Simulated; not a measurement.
Consider the redistribution: `O=C[SiH2][SiH3]` + `[BH2][GeH2][Br]` → `[SiH3][SiH2]Br` + `[BH2][GeH2][CH]=O`.

Computed with an electronic-structure code on PBE0-D4/def2-TZVP structures; ΔE is electronic, products minus reactants. CCSD(T)/CBS is the MP2 limit (def2-TZVPP, def2-QZVPP) plus CCSD(T) − MP2 in def2-TZVPP, frozen cores. Functionals use def2-TZVPP. B3LYP here is the variant with VWN-RPA as its local correlation; programs differ in this. For Br, Ge outer-core shells are correlated without core-valence functions, which leaves a few kJ/mol of doubt a bond. Scalar relativity is left out up to krypton. One conformer a species, not always the lowest.

(1) Is it downhill or uphill in electronic energy at CCSD(T)/CBS, and by how much? (Best estimate.)

(2) What do these levels give: B97M-V, B3LYP-D4, r2SCAN, LC-ωPBE, RPA@PBE/def2-TZVPP, HF/CBS(def2)? (Estimate.)

Largest T1 diagnostic among the species: 0.016.

## Answers

(1) Computed: Downhill: ΔE = -1.8 kcal/mol.

(2) Computed: B97M-V -1.2, B3LYP-D4 -0.9, r2SCAN -2.2, LC-ωPBE -0.9, RPA@PBE/def2-TZVPP -0.8, HF/CBS(def2) 1.4 kcal/mol.

From PBE to PBE0 (25 % exact exchange), in def2-TZVPP and without D4, ΔE moves by +1.2 kcal/mol. Leaving LDA and LC-ωPBE aside and taking each functional with its dispersion term where it has one, the values, not all of them listed here, spread over 2.4 kcal/mol, from PBE-D4 to BHLYP-D4. LDA lies −1.0 kcal/mol from PBE without D4. At CCSD(T), def2-SVP lies +1.8 kcal/mol from the extrapolated value and def2-TZVPP +0.7 kcal/mol.

Wall times of runs on species here (7 to 10 atoms): PBE-D4/def2-TZVPP single point (4 runs), 2.9 to 3.1 s each; BHLYP-D4/def2-TZVPP single point (4 runs), 3.8 to 4.1 s each; MP2/def2-QZVPP single point (4 runs), 25 to 28 s each; PBE0-D4/def2-TZVP vibrational analysis (4 runs), 2.1 to 2.9 min each. They ran on 2 to 4 threads of Arm Neoverse V1 or Arm Neoverse V2 (where recorded). Some hosts were shared, and the program was a development build.
